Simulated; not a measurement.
Values are calculated unless marked as measured or tabulated.
The mendelevium ion Md36+, configuration [Kr] 4d10 4f14 5s2 5p3 (the NIST ground configuration).

Code: a radial shooting solver on a logarithmic mesh with Libxc functionals. Model: scalar-relativistic Kohn-Sham, PBE, spin-polarised, spherical densities, finite nucleus; open shells are filled with parallel spins first (spin-orbit coupling, left out, can overturn this in heavy ions); Fermi nuclear charge, rms radius 5.89 fm (estimated from 0.836 A^(1/3) + 0.57 fm).

Energy parts (eV):
| part | energy |
|---|---|
| total | -952091.58 |
| kinetic | 1173444.96 |
| electron-nucleus | -2379225.71 |
| Hartree | 267636.72 |
| exchange-correlation | -13947.55 |

Orbitals (lengths in bohr, moments of r in powers of bohr; <r^-3> diverges for s and p1/2; r(max) is where P^2 peaks; r(90%) holds 90 % of the orbital's charge):
[
 {"orbital": "1s up", "occ.": "1", "eigenvalue (eV)": "-147408.6", "r(90%)": "0.0221", "<r>": "0.01181", "<r^-3>": "-", "r(max)": "0.006776"},
 {"orbital": "1s down", "occ.": "1", "eigenvalue (eV)": "-147407.3", "r(90%)": "0.0221", "<r>": "0.01181", "<r^-3>": "-", "r(max)": "0.006776"},
 {"orbital": "2s up", "occ.": "1", "eigenvalue (eV)": "-29559.98", "r(90%)": "0.0777", "<r>": "0.04949", "<r^-3>": "-", "r(max)": "0.04154"},
 {"orbital": "2s down", "occ.": "1", "eigenvalue (eV)": "-29559.26", "r(90%)": "0.0777", "<r>": "0.04949", "<r^-3>": "-", "r(max)": "0.04154"},
 {"orbital": "2p up", "occ.": "3", "eigenvalue (eV)": "-23888.16", "r(90%)": "0.0779", "<r>": "0.04749", "<r^-3>": "71500", "r(max)": "0.03659"},
 {"orbital": "2p down", "occ.": "3", "eigenvalue (eV)": "-23887.11", "r(90%)": "0.0779", "<r>": "0.04749", "<r^-3>": "71500", "r(max)": "0.03659"},
 {"orbital": "3s up", "occ.": "1", "eigenvalue (eV)": "-8534.307", "r(90%)": "0.188", "<r>": "0.1279", "<r^-3>": "-", "r(max)": "0.1183"},
 {"orbital": "3s down", "occ.": "1", "eigenvalue (eV)": "-8533.463", "r(90%)": "0.188", "<r>": "0.1279", "<r^-3>": "-", "r(max)": "0.1183"},
 {"orbital": "3p up", "occ.": "3", "eigenvalue (eV)": "-6990.411", "r(90%)": "0.201", "<r>": "0.1343", "<r^-3>": "18070", "r(max)": "0.1235"},
 {"orbital": "3p down", "occ.": "3", "eigenvalue (eV)": "-6989.508", "r(90%)": "0.201", "<r>": "0.1343", "<r^-3>": "18070", "r(max)": "0.1235"},
 {"orbital": "3d up", "occ.": "5", "eigenvalue (eV)": "-5843.917", "r(90%)": "0.190", "<r>": "0.1228", "<r^-3>": "1827", "r(max)": "0.1014"},
 {"orbital": "3d down", "occ.": "5", "eigenvalue (eV)": "-5843.039", "r(90%)": "0.190", "<r>": "0.1228", "<r^-3>": "1827", "r(max)": "0.1014"},
 {"orbital": "4s up", "occ.": "1", "eigenvalue (eV)": "-3098.591", "r(90%)": "0.389", "<r>": "0.2725", "<r^-3>": "-", "r(max)": "0.2614"},
 {"orbital": "4s down", "occ.": "1", "eigenvalue (eV)": "-3097.138", "r(90%)": "0.389", "<r>": "0.2725", "<r^-3>": "-", "r(max)": "0.2614"},
 {"orbital": "4p up", "occ.": "3", "eigenvalue (eV)": "-2590.072", "r(90%)": "0.427", "<r>": "0.2966", "<r^-3>": "5113", "r(max)": "0.2834"},
 {"orbital": "4p down", "occ.": "3", "eigenvalue (eV)": "-2588.479", "r(90%)": "0.426", "<r>": "0.2964", "<r^-3>": "5115", "r(max)": "0.2835"},
 {"orbital": "4d up", "occ.": "5", "eigenvalue (eV)": "-2149.251", "r(90%)": "0.447", "<r>": "0.3043", "<r^-3>": "485.1", "r(max)": "0.2848"},
 {"orbital": "4d down", "occ.": "5", "eigenvalue (eV)": "-2147.447", "r(90%)": "0.446", "<r>": "0.3039", "<r^-3>": "485.9", "r(max)": "0.2848"},
 {"orbital": "4f up", "occ.": "7", "eigenvalue (eV)": "-1711.793", "r(90%)": "0.440", "<r>": "0.2898", "<r^-3>": "114.5", "r(max)": "0.2413"},
 {"orbital": "4f down", "occ.": "7", "eigenvalue (eV)": "-1709.996", "r(90%)": "0.439", "<r>": "0.2893", "<r^-3>": "114.8", "r(max)": "0.2412"},
 {"orbital": "5s up", "occ.": "1", "eigenvalue (eV)": "-1491.189", "r(90%)": "0.721", "<r>": "0.5180", "<r^-3>": "-", "r(max)": "0.5134"},
 {"orbital": "5s down", "occ.": "1", "eigenvalue (eV)": "-1482.880", "r(90%)": "0.721", "<r>": "0.5172", "<r^-3>": "-", "r(max)": "0.5122"},
 {"orbital": "5p up", "occ.": "3", "eigenvalue (eV)": "-1302.245", "r(90%)": "0.790", "<r>": "0.5656", "<r^-3>": "1718", "r(max)": "0.5631"},
 {"orbital": "5p down", "occ.": "0", "eigenvalue (eV)": "-1293.397", "r(90%)": "0.790", "<r>": "0.5656", "<r^-3>": "1721", "r(max)": "0.5623"}
]

The highest occupied level is 5p up at -1302.2 eV. For comparison, the ionisation energy in NIST's Atomic Spectra Database is 1290 eV (theoretical). In exact Kohn-Sham theory the highest level is minus the ionisation energy, but local and semilocal functionals leave it too shallow, through self-interaction and a potential that decays too fast; potentials with the right tail come closer. The spin density at the nucleus is -181.9 e/bohr^3 (1s -84.5, 2s 30.3, 3s 33.1, 4s 6.0, 5s -166.8). The density falls to 0.001 e/bohr^3 at r = 1.26 bohr.

Timing: the run behind this took 0.23 s of wall time on one thread (processor not recorded).
